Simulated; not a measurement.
The gradient vanishes at this geometry of FH5O2Si2.

```xyz
10

O     -1.3574    -1.0702     1.1117
Si    -0.8151    -0.3021    -0.2473
O     -1.6353     1.0867    -0.6069
F     -1.2107    -1.3015    -1.4376
Si     1.5115     0.0344    -0.2012
H     -1.1147    -0.6994     1.9729
H     -1.4464     1.8775    -0.0805
H      1.9939     0.6513    -1.4749
H      2.2388    -1.2496     0.0397
H      1.8354     0.9729     0.9242
```
Charge 0, spin multiplicity 1.

Task: A frequency calculation with PBE/def2-TZVP, restricted as run follows. What does it show?

Result: First-order saddle, 173i cm⁻¹. Harmonic wavenumbers (cm⁻¹): 173i, 81, 132, 142, 194, 285, 291, 311, 462, 492, 497, 742 (the lowest ones). The lowest imaginary mode moves mainly H7, H6. Stepping along it and relaxing lowers the energy by 0.126 eV: the bonds are kept (that point against this one: another conformation, F–Si–O–H torsions 37/79° against 172°), and the point group is then C1 (minimum).
